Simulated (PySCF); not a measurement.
Isomers of C4H11ClOSi2, mass 166.004 u with the commonest isotopes. The calculation used PBE0/pcSseg-1 in PySCF (dipole) on a GFN2-xTB geometry, gas phase. One conformer each, none proved a minimum here; rigid rotors.

Problem. Order these by dipole moment, largest first.
A. `[SiH3:1][O:2][CH2:3][SiH2:4][CH2:5]/[CH:6]=[CH:7]/[Cl:8]` with Si1–O2–C3–Si4 179°, O2–C3–Si4–C5 -58°, C3–Si4–C5–C6 179°, Si4–C5–C6–C7 -105°
B. `[CH3:1][CH2:2][Si@@H:3]1[CH2:4][C@H:5]([Cl:6])[SiH2:7][O:8]1` with C1–C2–Si3–C4 -74°, C2–Si3–C4–C5 -144°, Si3–C4–C5–Cl6 158°, C4–C5–Si7–O8 -27°, C5–Si7–O8–Si3 7°
C. `[CH2:1]=[C:2]([Cl:3])[CH2:4][CH2:5][SiH2:6][SiH2:7][OH:8]` with C1–C2–C4–C5 106°, C2–C4–C5–Si6 -65°, C4–C5–Si6–Si7 -58°, C5–Si6–Si7–O8 70°, Si6–Si7–O8–H 177°
D. `[CH3:1][C:2](=[O:3])[Si@@H:4]([CH3:5])[SiH2:6][CH2:7][Cl:8]` with C1–C2–Si4–C5 -31°, C2–Si4–Si6–C7 139°, Si4–Si6–C7–Cl8 54°
E. `[O:1]=[C:2]([CH2:3][CH2:4][SiH3:5])[CH2:6][SiH2:7][Cl:8]` with O1–C2–C3–C4 16°, C2–C3–C4–Si5 -44°, O1–C2–C6–Si7 74°, C2–C6–Si7–Cl8 65°
F. `[O:1]=[C:2]([CH2:3][CH2:4][SiH3:5])[SiH2:6][CH2:7][Cl:8]` with O1–C2–C3–C4 -20°, C2–C3–C4–Si5 44°, O1–C2–Si6–C7 36°, C2–Si6–C7–Cl8 -178°

Solution. E (3.84 D), A (2.97 D), C (2.80 D), F (2.50 D), D (2.26 D), B (1.93 D).

Problem. Order these by radius of gyration √(Σ m r²/M), smallest first.
A. `[CH3:1][CH2:2][Si@@H:3]1[CH2:4][C@H:5]([Cl:6])[SiH2:7][O:8]1` with C1–C2–Si3–C4 -74°, C2–Si3–C4–C5 -144°, Si3–C4–C5–Cl6 158°, C4–C5–Si7–O8 -27°, C5–Si7–O8–Si3 7°
B. `[O:1]=[C:2]([CH2:3][CH2:4][SiH3:5])[SiH2:6][CH2:7][Cl:8]` with O1–C2–C3–C4 -20°, C2–C3–C4–Si5 44°, O1–C2–Si6–C7 36°, C2–Si6–C7–Cl8 -178°
C. `[SiH3:1][O:2][CH2:3][SiH2:4][CH2:5]/[CH:6]=[CH:7]/[Cl:8]` with Si1–O2–C3–Si4 179°, O2–C3–Si4–C5 -58°, C3–Si4–C5–C6 179°, Si4–C5–C6–C7 -105°
D. `[CH3:1][C:2](=[O:3])[Si@@H:4]([CH3:5])[SiH2:6][CH2:7][Cl:8]` with C1–C2–Si4–C5 -31°, C2–Si4–Si6–C7 139°, Si4–Si6–C7–Cl8 54°
E. `[CH3:1][O:2][SiH2:3]/[CH:4]=[C:5](\[CH3:6])[SiH2:7][Cl:8]` with C1–O2–Si3–C4 178°, O2–Si3–C4–C5 65°, C4–C5–Si7–Cl8 -124°
F. `[CH3:1][C:2]([CH3:3])([CH:4]=[O:5])[SiH2:6][SiH2:7][Cl:8]` with C1–C2–C4–O5 -175°, C1–C2–Si6–Si7 -174°, C2–Si6–Si7–Cl8 100°
G. `[CH2:1]=[C:2]([Cl:3])[CH2:4][CH2:5][SiH2:6][SiH2:7][OH:8]` with C1–C2–C4–C5 106°, C2–C4–C5–Si6 -65°, C4–C5–Si6–Si7 -58°, C5–Si6–Si7–O8 70°, Si6–Si7–O8–H 177°
H. `[O:1]=[C:2]([CH2:3][CH2:4][SiH3:5])[CH2:6][SiH2:7][Cl:8]` with O1–C2–C3–C4 16°, C2–C3–C4–Si5 -44°, O1–C2–C6–Si7 74°, C2–C6–Si7–Cl8 65°

Solution. F (2.293 Å), A (2.389 Å), H (2.423 Å), G (2.459 Å), D (2.527 Å), E (2.819 Å), B (2.874 Å), C (3.172 Å).

Problem. Order these by rotational constant B, smallest first.
A. `[O:1]=[C:2]([CH2:3][CH2:4][SiH3:5])[SiH2:6][CH2:7][Cl:8]` with O1–C2–C3–C4 -20°, C2–C3–C4–Si5 44°, O1–C2–Si6–C7 36°, C2–Si6–C7–Cl8 -178°
B. `[CH3:1][CH2:2][Si@@H:3]1[CH2:4][C@H:5]([Cl:6])[SiH2:7][O:8]1` with C1–C2–Si3–C4 -74°, C2–Si3–C4–C5 -144°, Si3–C4–C5–Cl6 158°, C4–C5–Si7–O8 -27°, C5–Si7–O8–Si3 7°
C. `[CH3:1][C:2](=[O:3])[Si@@H:4]([CH3:5])[SiH2:6][CH2:7][Cl:8]` with C1–C2–Si4–C5 -31°, C2–Si4–Si6–C7 139°, Si4–Si6–C7–Cl8 54°
D. `[SiH3:1][O:2][CH2:3][SiH2:4][CH2:5]/[CH:6]=[CH:7]/[Cl:8]` with Si1–O2–C3–Si4 179°, O2–C3–Si4–C5 -58°, C3–Si4–C5–C6 179°, Si4–C5–C6–C7 -105°
E. `[O:1]=[C:2]([CH2:3][CH2:4][SiH3:5])[CH2:6][SiH2:7][Cl:8]` with O1–C2–C3–C4 16°, C2–C3–C4–Si5 -44°, O1–C2–C6–Si7 74°, C2–C6–Si7–Cl8 65°
F. `[CH3:1][O:2][SiH2:3]/[CH:4]=[C:5](\[CH3:6])[SiH2:7][Cl:8]` with C1–O2–Si3–C4 178°, O2–Si3–C4–C5 65°, C4–C5–Si7–Cl8 -124°
G. `[CH3:1][C:2]([CH3:3])([CH:4]=[O:5])[SiH2:6][SiH2:7][Cl:8]` with C1–C2–C4–O5 -175°, C1–C2–Si6–Si7 -174°, C2–Si6–Si7–Cl8 100°

Solution. D (329.8 MHz), A (401.7 MHz), F (410.3 MHz), C (567.1 MHz), E (621.6 MHz), B (678.6 MHz), G (698.5 MHz).

| SMILES | point group | Ia (u·Å²) | Ib (u·Å²) | Ic (u·Å²) | κ | μa (D) | μb (D) | μc (D) |
| --- | --- | --- | --- | --- | --- | --- | --- | --- |
| CC[Si@@H]1C[C@H](Cl)[SiH2]O1 | C1 | 238.15 | 744.74 | 912.73 | -0.84 | 1.87 | 0.24 | 0.40 |
| O=C(CC[SiH3])C[SiH2]Cl | C1 | 257.37 | 813.02 | 878.49 | -0.93 | 2.49 | 1.69 | 2.38 |
| C=C(Cl)CC[SiH2][SiH2]O | C1 | 236.63 | 827.72 | 943.97 | -0.91 | 2.44 | 0.95 | 0.99 |
| [SiH3]OC[SiH2]C/C=C/Cl | C1 | 170.88 | 1532.28 | 1637.74 | -0.98 | 2.73 | 0.82 | 0.83 |
| CC(=O)[Si@@H](C)[SiH2]CCl | C1 | 247.07 | 891.10 | 981.76 | -0.93 | 0.15 | 0.63 | 2.16 |
| CC(C)(C=O)[SiH2][SiH2]Cl | C1 | 240.00 | 723.49 | 782.13 | -0.93 | 3.43 | 1.66 | 0.10 |
| O=C(CC[SiH3])[SiH2]CCl | C1 | 140.30 | 1257.98 | 1343.10 | -0.98 | 0.17 | 2.42 | 0.59 |
| CO[SiH2]/C=C(\C)[SiH2]Cl | C1 | 147.88 | 1231.59 | 1258.59 | -0.99 | 2.31 | 0.20 | 0.45 |

Run times: 8 timed runs behind this (PBE0/pcSseg-1 NMR shielding; inputs of 19 atoms) needed 38 s to 1.8 min of wall time each (median 63 s), on one thread of various Arm Neoverse and Intel Xeon processors. The hosts were shared with other jobs, which can slow a run.
